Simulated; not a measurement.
## Nudged elastic band run: AlFH$_{6}$OSi

input.yaml

```yaml
crystal:
  periodic: [false, false, false]
  atoms:
    - { symbol: Si, position_ang: [0.298036, 0.171835, -0.137166] }
    - { symbol: F, position_ang: [0.225211, -0.475674, 1.362269] }
    - { symbol: H, position_ang: [1.730721, 0.13221, -0.531859] }
    - { symbol: H, position_ang: [-0.197495, 1.566212, -0.112063] }
    - { symbol: H, position_ang: [-0.478665, -0.683806, -1.075377] }
    - { symbol: O, position_ang: [-2.440615, -0.003193, 1.022387] }
    - { symbol: Al, position_ang: [-3.40067, -1.104523, 0.137507] }
    - { symbol: H, position_ang: [-3.401649, -2.64369, 0.511142] }
    - { symbol: H, position_ang: [-4.245735, -0.465991, -1.031542] }
    - { symbol: H, position_ang: [-1.845639, -0.231578, 1.742702] }
basis:
  gaussian: { orbitals: def2-SVP }
hamiltonian:
  xc: r2scanh
neb:
  order_check: false
  images: 7
  f_tol: 0.05
  max_iterations: 60
  final_atoms:
    - { symbol: Si, position_ang: [-0.17107498, -0.05266017, -0.47438885] }
    - { symbol: F, position_ang: [-0.77704274, 0.68648263, 2.44760289] }
    - { symbol: H, position_ang: [0.9510066, -0.70728918, 0.24454044] }
    - { symbol: H, position_ang: [-0.00143327, 1.42226573, -0.48086722] }
    - { symbol: H, position_ang: [-0.21941522, -0.55330943, -1.8791911] }
    - { symbol: O, position_ang: [-1.61946833, -0.4419072, 0.2790597] }
    - { symbol: Al, position_ang: [-3.13245356, -1.22993845, 0.045675] }
    - { symbol: H, position_ang: [-3.41330968, -1.87986699, -1.36414531] }
    - { symbol: H, position_ang: [-4.10188267, -1.22557008, 1.28589012] }
    - { symbol: H, position_ang: [-1.27142615, 0.24359515, 1.78382432] }
  initial_path:
    images:
      - { positions_ang: [[0.298036, 0.171835, -0.137166], [0.225211, -0.475674, 1.362269], [1.730721, 0.13221, -0.531859], [-0.197495, 1.566212, -0.112063], [-0.478665, -0.683806, -1.075377], [-2.440615, -0.003193, 1.022387], [-3.40067, -1.104523, 0.137507], [-3.401649, -2.64369, 0.511142], [-4.245735, -0.465991, -1.031542], [-1.845639, -0.231578, 1.742702]] }
      - { positions_ang: [[0.22407005, 0.12878059, -0.09893996], [0.16551224, -0.36278181, 1.51058403], [1.64375907, 0.09988191, -0.51370904], [-0.31796305, 1.47420965, -0.19939527], [-0.52993453, -0.8089582, -0.92917419], [-2.30091952, -0.00348962, 0.92297861], [-3.34836351, -1.06771938, 0.07475149], [-3.28157034, -2.58757406, 0.2367443], [-4.33666869, -0.43217421, -0.84557868], [-1.67442172, -0.17837287, 1.7297387]] }
      - { positions_ang: [[0.1501041, 0.08572619, -0.06071391], [0.10581348, -0.24988963, 1.65889907], [1.55679714, 0.06755382, -0.49555907], [-0.43843109, 1.38220729, -0.28672753], [-0.58120405, -0.9341104, -0.78297139], [-2.16122404, -0.00378624, 0.82357022], [-3.29605703, -1.03091575, 0.01199598], [-3.16149169, -2.53145812, -0.0376534], [-4.42760238, -0.39835742, -0.65961536], [-1.50320445, -0.12516774, 1.71677541]] }
      - { positions_ang: [[0.07613815, 0.04267178, -0.02248787], [0.04611472, -0.13699744, 1.8072141], [1.46983521, 0.03522572, -0.47740911], [-0.55889914, 1.29020494, -0.3740598], [-0.63247358, -1.0592626, -0.63676858], [-2.02152856, -0.00408286, 0.72416183], [-3.24375054, -0.99411213, -0.05075954], [-3.04141303, -2.47534218, -0.3120511], [-4.51853606, -0.36454063, -0.47365205], [-1.33198717, -0.07196261, 1.70381211]] }
      - { positions_ang: [[0.00217221, -0.00038262, 0.01573817], [-0.01358405, -0.02410525, 1.95552913], [1.38287328, 0.00289763, -0.45925915], [-0.67936718, 1.19820258, -0.46139206], [-0.6837431, -1.1844148, -0.49056577], [-1.88183308, -0.00437948, 0.62475344], [-3.19144405, -0.9573085, -0.11351505], [-2.92133438, -2.41922624, -0.5864488], [-4.60946975, -0.33072384, -0.28768873], [-1.1607699, -0.01875748, 1.69084882]] }
      - { positions_ang: [[-0.04113959, -0.01345201, -0.10679359], [-0.20444872, 0.15354172, 2.07854757], [1.27490661, -0.17464907, -0.28330925], [-0.5098837, 1.25421837, -0.46626085], [-0.56766113, -1.02663846, -0.8377221], [-1.81624189, -0.11376141, 0.53833001], [-3.17669643, -1.02546599, -0.07371754], [-3.0443282, -2.28438643, -0.78087293], [-4.48257298, -0.5544354, 0.10570598], [-1.18843396, 0.04683068, 1.71409269]] }
      - { positions_ang: [[-0.08445139, -0.0265214, -0.22932534], [-0.39531339, 0.33118869, 2.20156601], [1.16693994, -0.35219577, -0.10735936], [-0.34040022, 1.31023416, -0.47112964], [-0.45157916, -0.86886211, -1.18487843], [-1.75065071, -0.22314334, 0.45190657], [-3.16194881, -1.09362348, -0.03392002], [-3.16732203, -2.14954662, -0.97529705], [-4.35567621, -0.77814696, 0.4991007], [-1.21609803, 0.11241884, 1.73733657]] }
      - { positions_ang: [[-0.12776318, -0.03959079, -0.3518571], [-0.58617806, 0.50883566, 2.32458445], [1.05897327, -0.52974248, 0.06859054], [-0.17091675, 1.36624994, -0.47599843], [-0.33549719, -0.71108577, -1.53203477], [-1.68505952, -0.33252527, 0.36548313], [-3.14720118, -1.16178096, 0.00587749], [-3.29031585, -2.01470681, -1.16972118], [-4.22877944, -1.00185852, 0.89249541], [-1.24376209, 0.178007, 1.76058045]] }
      - { positions_ang: [[-0.17107498, -0.05266017, -0.47438885], [-0.77704274, 0.68648263, 2.44760289], [0.9510066, -0.70728918, 0.24454044], [-0.00143327, 1.42226573, -0.48086722], [-0.21941522, -0.55330943, -1.8791911], [-1.61946833, -0.4419072, 0.2790597], [-3.13245356, -1.22993845, 0.045675], [-3.41330968, -1.87986699, -1.36414531], [-4.10188267, -1.22557008, 1.28589012], [-1.27142615, 0.24359515, 1.78382432]] }
```

Run as:

```bash
$ dft run input.yaml --threads 4 --pin off --max-ram 5120MiB --backend cpu --events-out ev --progress --plain --runs-dir out
```

Output, in part (warnings, iteration lines, the closing report on the highest movable image, with atoms numbered from 0):

```
NEB end point (image 0): max|allowed force component| = 1.925e-2 eV/Å (the criterion of neb.relax_end_points is 1.000e-2)
NEB end point (image 8): max|allowed force component| = 1.860e-2 eV/Å (the criterion of neb.relax_end_points is 1.000e-2)
NEB iter   1: max|band force component| = 6.076e0 eV/Å  barrier→ = 3.2949 eV  barrier← = 3.2070 eV  Δτ_max = 0.2000 Å  (213 SCF iters)
NEB iter   2: max|band force component| = 2.796e0 eV/Å  barrier→ = 1.6190 eV  barrier← = 1.5311 eV  Δτ_max = 0.1955 Å  (193 SCF iters)
NEB iter   3: max|band force component| = 3.480e0 eV/Å  barrier→ = 1.2616 eV  barrier← = 1.1737 eV  Δτ_max = 0.1011 Å  (191 SCF iters)
NEB iter   4: max|band force component| = 1.303e0 eV/Å  barrier→ = 1.0876 eV  barrier← = 0.9997 eV  Δτ_max = 0.1977 Å  (176 SCF iters)
NEB iter   5: max|band force component| = 2.119e0 eV/Å  barrier→ = 0.9542 eV  barrier← = 0.8663 eV  Δτ_max = 0.1004 Å  (178 SCF iters)
NEB iter   6: max|band force component| = 6.522e-1 eV/Å  barrier→ = 1.0195 eV  barrier← = 0.9316 eV  Δτ_max = 0.2000 Å  (169 SCF iters)
NEB iter   7: max|band force component| = 1.218e0 eV/Å  barrier→ = 1.2222 eV  barrier← = 1.1343 eV  Δτ_max = 0.1005 Å  (178 SCF iters)
NEB iter   8: max|band force component| = 7.787e-1 eV/Å  barrier→ = 1.2578 eV  barrier← = 1.1699 eV  Δτ_max = 0.0998 Å  (169 SCF iters)
NEB iter   9: max|band force component| = 1.140e0 eV/Å  barrier→ = 1.2295 eV  barrier← = 1.1416 eV  Δτ_max = 0.0501 Å  (165 SCF iters)
NEB iter  10: max|band force component| = 1.096e0 eV/Å  barrier→ = 1.1549 eV  barrier← = 1.0669 eV  Δτ_max = 0.0502 Å  (169 SCF iters)
NEB iter  11: max|band force component| = 7.592e-1 eV/Å  barrier→ = 1.0806 eV  barrier← = 0.9927 eV  Δτ_max = 0.0504 Å  (167 SCF iters)
NEB iter  12: max|band force component| = 6.243e-1 eV/Å  barrier→ = 0.9842 eV  barrier← = 0.8963 eV  Δτ_max = 0.0501 Å  (166 SCF iters)
NEB iter  13: max|band force component| = 6.505e-1 eV/Å  barrier→ = 0.8752 eV  barrier← = 0.7873 eV  Δτ_max = 0.0502 Å  (165 SCF iters)
NEB iter  14: max|band force component| = 6.359e-1 eV/Å  barrier→ = 0.7791 eV  barrier← = 0.6911 eV  Δτ_max = 0.1005 Å  (167 SCF iters)
NEB iter  15: max|band force component| = 7.651e-1 eV/Å  barrier→ = 0.7949 eV  barrier← = 0.7070 eV  Δτ_max = 0.0500 Å  (172 SCF iters)
NEB iter  16: max|band force component| = 4.645e-1 eV/Å  barrier→ = 0.8501 eV  barrier← = 0.7622 eV  CI = image 6  Δτ_max = 0.0500 Å  (165 SCF iters)
NEB iter  17: max|band force component| = 7.151e-1 eV/Å  barrier→ = 0.8932 eV  barrier← = 0.8053 eV  CI = image 6  Δτ_max = 0.0501 Å  (167 SCF iters)
NEB iter  18: max|band force component| = 6.469e-1 eV/Å  barrier→ = 0.9193 eV  barrier← = 0.8313 eV  CI = image 6  Δτ_max = 0.1000 Å  (162 SCF iters)
NEB iter  19: max|band force component| = 6.389e-1 eV/Å  barrier→ = 0.9364 eV  barrier← = 0.8485 eV  CI = image 6  Δτ_max = 0.1987 Å  (166 SCF iters)
NEB iter  20: max|band force component| = 5.868e-1 eV/Å  barrier→ = 0.9371 eV  barrier← = 0.8491 eV  CI = image 6  Δτ_max = 0.1991 Å  (172 SCF iters)
NEB iter  21: max|band force component| = 4.974e-1 eV/Å  barrier→ = 0.9591 eV  barrier← = 0.8712 eV  CI = image 6  Δτ_max = 0.1962 Å  (174 SCF iters)
NEB iter  22: max|band force component| = 5.554e-1 eV/Å  barrier→ = 0.9740 eV  barrier← = 0.8860 eV  CI = image 6  Δτ_max = 0.0993 Å  (169 SCF iters)
NEB iter  23: max|band force component| = 5.901e-1 eV/Å  barrier→ = 0.9436 eV  barrier← = 0.8557 eV  CI = image 6  Δτ_max = 0.0499 Å  (171 SCF iters)
NEB iter  24: max|band force component| = 3.077e-1 eV/Å  barrier→ = 0.9408 eV  barrier← = 0.8529 eV  CI = image 6  Δτ_max = 0.0500 Å  (166 SCF iters)
NEB iter  25: max|band force component| = 1.872e-1 eV/Å  barrier→ = 0.9345 eV  barrier← = 0.8466 eV  CI = image 6  Δτ_max = 0.0497 Å  (166 SCF iters)
NEB iter  26: max|band force component| = 8.604e-2 eV/Å  barrier→ = 0.9306 eV  barrier← = 0.8427 eV  CI = image 6  Δτ_max = 0.0993 Å  (165 SCF iters)
NEB iter  27: max|band force component| = 1.519e-1 eV/Å  barrier→ = 0.9271 eV  barrier← = 0.8392 eV  CI = image 6  Δτ_max = 0.0498 Å  (165 SCF iters)
NEB iter  28: max|band force component| = 1.185e-1 eV/Å  barrier→ = 0.9246 eV  barrier← = 0.8367 eV  CI = image 6  Δτ_max = 0.0498 Å  (165 SCF iters)
NEB iter  29: max|band force component| = 8.888e-2 eV/Å  barrier→ = 0.9220 eV  barrier← = 0.8341 eV  CI = image 6  Δτ_max = 0.0497 Å  (165 SCF iters)
NEB iter  30: max|band force component| = 7.692e-1 eV/Å  barrier→ = 0.9196 eV  barrier← = 0.8316 eV  CI = image 6  Δτ_max = 0.0249 Å  (166 SCF iters)
NEB iter  31: max|band force component| = 2.288e-1 eV/Å  barrier→ = 0.9184 eV  barrier← = 0.8305 eV  CI = image 6  Δτ_max = 0.0249 Å  (166 SCF iters)
NEB iter  32: max|band force component| = 1.138e-1 eV/Å  barrier→ = 0.9173 eV  barrier← = 0.8294 eV  CI = image 6  Δτ_max = 0.0254 Å  (168 SCF iters)
NEB iter  33: max|band force component| = 2.662e-1 eV/Å  barrier→ = 0.9163 eV  barrier← = 0.8284 eV  CI = image 6  Δτ_max = 0.0124 Å  (170 SCF iters)
NEB iter  34: max|band force component| = 1.351e-1 eV/Å  barrier→ = 0.9158 eV  barrier← = 0.8279 eV  CI = image 6  Δτ_max = 0.0249 Å  (152 SCF iters)
NEB iter  35: max|band force component| = 3.559e-2 eV/Å  barrier→ = 0.9149 eV  barrier← = 0.8270 eV  CI = image 6  Δτ_max = 0.0000 Å  (333 SCF iters)
Total energy: -19324.96916170 eV, -710.1795177581 hartree
Atom 0 at    -0.121745     0.049039    -0.071914 Å, force     0.021462    -0.003080    -0.006000 eV/Å
Atom 1 at    -0.318730     0.709755     1.727885 Å, force    -0.016581     0.007387     0.007998 eV/Å
Atom 2 at     1.042098    -0.750165     0.392225 Å, force    -0.002220     0.001091     0.002108 eV/Å
Atom 3 at     0.108262     1.450385    -0.511316 Å, force    -0.000086    -0.004079    -0.000597 eV/Å
Atom 4 at    -0.436203    -0.624301    -1.394701 Å, force     0.002255    -0.000800     0.004253 eV/Å
Atom 5 at    -1.791317    -0.385879     0.571262 Å, force    -0.028975    -0.014219    -0.009461 eV/Å
Atom 6 at    -3.224535    -1.226520     0.031704 Å, force     0.018484     0.010929     0.011543 eV/Å
Atom 7 at    -3.118929    -2.050412    -1.299496 Å, force    -0.008002     0.008877    -0.005890 eV/Å
Atom 8 at    -4.468417    -1.060902     0.979970 Å, force     0.003223    -0.007287     0.007728 eV/Å
Atom 9 at    -1.426985     0.150801     1.462382 Å, force     0.010440     0.001181    -0.011682 eV/Å
Dipole moment:    -0.635148    -0.303331    -0.084571 e Å
```

The run converged. The profile has 2 maxima (images 3, 6) with wells between them (image 4): this band takes more than one step, which may be the mechanism or a detour left from its start path. A vibrational analysis at the climbing image gives one clearly imaginary mode, 539i cm⁻¹: a first-order saddle point. The orbitals stay closed-shell, which can raise the energy where a bond breaks towards radicals; this wasn't checked here.

Final band (atoms are numbered from 1 in the order of the input):

```tsv
image	path coordinate (Å)	energy (kJ/mol)	Si1–F2 (Å)	O6–H10 (Å)	Si1–O6 (Å)
0	0.00	0.0	1.63	0.96	2.98
1	1.22	1.8	1.64	0.96	3.19
2	2.44	5.9	1.64	0.96	3.38
3	3.67	8.8	1.64	0.95	3.27
4	4.90	0.3	1.63	0.96	2.82
5	6.12	39.4	1.66	0.96	2.47
6	7.35	88.3	1.93	1.10	1.84
7	8.08	20.2	2.57	1.57	1.70
8	8.81	8.5	3.07	1.69	1.68
```

Run time: 6.4 min on 4 threads of Arm Neoverse V1 (shared host), peak memory 0.22 GiB.
